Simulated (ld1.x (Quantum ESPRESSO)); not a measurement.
**Building the ultrasoft potential for potassium (PBEsol, non-relativistic).**

Input for ld1.x (Quantum ESPRESSO) 7.5:

```
&input
   title='K', zed=19., rel=0, dft='PBESOL', iswitch=3,
   config='[Ar] 3d-2 4s1 4p0',
   nld=3, rlderiv=3.40, eminld=-3.0, emaxld=5.0, deld=0.02
 /
 &inputp
   pseudotype=3, tm=.true., lloc=-1, rcloc=2.00,
   nlcc=.true., new_core_ps=.true., rcore=1.20,
   which_augfun='PSQ', rmatch_augfun_nc=.true.,
   file_pseudopw='K.UPF', file_wfcaegen='ae.wfc', file_wfcncgen='nc.wfc', file_beta='beta', file_chi='chi', file_wfcusgen='us.wfc'
 /
6
4S  1  0   1.00   0.00  2.60  3.15  0.0
4S  1  0   0.00   1.55  2.60  3.15  0.0
3P  2  1   6.00   0.00  2.10  2.30  0.0
4P  3  1   0.00   0.00  2.10  2.30  0.0
3D  3  2  -2.00   0.45  2.15  2.70  0.0
3D  3  2  -2.00   1.60  2.15  2.70  0.0
 &test
   configts(1)='3p6 4s1 4p0'
 /
```

Command:

```bash
ld1.x < K.in > K.out
```

Output (shortened: banner, matrices, multipoles, cross overlaps and the repeated all-electron block are left out):

```
[... start of the log left out ...]
       Zero norm: self consistency problem; state:  2 (l=  0, j=0.0)

     ------------------- End of pseudopotential generation -------------------

     Computing logarithmic derivative in   3.40189
       Zero norm: self consistency problem; state:  2 (l=  0, j=0.0)
       Zero norm: self consistency problem; state:  2 (l=  0, j=0.0)

       Warning: n=2, l=1 expected 0 nodes, found 1
       Setting wfc to zero for this iteration
       (This warning will only be printed once per wavefunction)

       Zero norm: self consistency problem; state:  2 (l=  0, j=0.0)
       Zero norm: self consistency problem; state:  2 (l=  0, j=0.0)
       Zero norm: self consistency problem; state:  2 (l=  0, j=0.0)
       Zero norm: self consistency problem; state:  2 (l=  0, j=0.0)
       Zero norm: self consistency problem; state:  2 (l=  0, j=0.0)
       Zero norm: self consistency problem; state:  2 (l=  0, j=0.0)
       Zero norm: self consistency problem; state:  2 (l=  0, j=0.0)
       Zero norm: self consistency problem; state:  2 (l=  0, j=0.0)
       Zero norm: self consistency problem; state:  2 (l=  0, j=0.0)
       Zero norm: self consistency problem; state:  2 (l=  0, j=0.0)
       Zero norm: self consistency problem; state:  2 (l=  0, j=0.0)
       Zero norm: self consistency problem; state:  2 (l=  0, j=0.0)
       Zero norm: self consistency problem; state:  2 (l=  0, j=0.0)
       Zero norm: self consistency problem; state:  2 (l=  0, j=0.0)
       Zero norm: self consistency problem; state:  2 (l=  0, j=0.0)
       Zero norm: self consistency problem; state:  2 (l=  0, j=0.0)
       Zero norm: self consistency problem; state:  2 (l=  0, j=0.0)

 %%%%%%%%%%%%%%%%%%%%%%%%%%%%%%%%%%%%%%%%%%%%%%%%%%%%%%%%%%%%%%%%%%%%%%%%%%%%%%
     Error in routine run_pseudo (1):
     Errors in PS-KS equation
 %%%%%%%%%%%%%%%%%%%%%%%%%%%%%%%%%%%%%%%%%%%%%%%%%%%%%%%%%%%%%%%%%%%%%%%%%%%%%%

     stopping ...
```

The run stopped because the pseudo-atom solver did not find the valence states with the expected number of nodes, which is the usual sign of a ghost state.

The run took about 0.37 s on one core of a shared server CPU.
